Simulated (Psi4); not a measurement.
**MP2, SCS-MP2 and SOS-MP2 from spin components**

System: C$_{3}$H$_{11}$AlN, charge +1, singlet, at a GFN2-xTB geometry (such geometries of metal compounds can be far from the true shape). Level: MP2/def2-SV(P) in Psi4. Sums are taken with unrounded values, so a last digit can differ.

Input for Psi4:
```
memory 2 GB

molecule {
1 1
Al    0.19698989    0.77097361    1.41029709
H    -1.07762603    1.22572635    2.10977938
H     1.65481203    0.92649085    1.82300765
C    -1.49225602   -0.33717125   -0.53865374
N    -0.05144453   -0.16804163   -0.30814978
C     0.63189440   -1.46775421   -0.22387477
C     0.56264674    0.63497813   -1.37684371
H    -1.68799173   -0.84740274   -1.48437584
H    -1.97926488    0.64351859   -0.55438176
H    -1.92971718   -0.91948847    0.27855421
H     1.68133416   -1.31036957    0.04859022
H     0.58982016   -2.00084875   -1.17657030
H     0.16283088   -2.08331492    0.54732063
H     0.50731339    0.12154062   -2.33967735
H     0.04997603    1.59616122   -1.45849561
H     1.61404556    0.82130506   -1.13433165
}

set {
  basis def2-sv(p)
}

energy('mp2')
print_variables()
```

It gave an SCF energy of -415.925160 Eh, a same-spin correlation energy of -0.141193 Eh and an opposite-spin one of -0.468565 Eh.

Work out the MP2, SCS-MP2 (6/5 and 1/3) and SOS-MP2 (1.3 and 0) correlation and total energies.

MP2: -0.468565 + (-0.141193) = -0.609759 Eh, total -416.534918 Eh, as the program printed. SCS-MP2: 1.2 × (-0.468565) + (-0.141193)/3 = -0.609343 Eh, total -416.534502 Eh. SOS-MP2: 1.3 × (-0.468565) = -0.609135 Eh, total -416.534294 Eh. Opposite spins carry 77 % of the MP2 correlation; same-spin pairs are already kept apart by exchange.
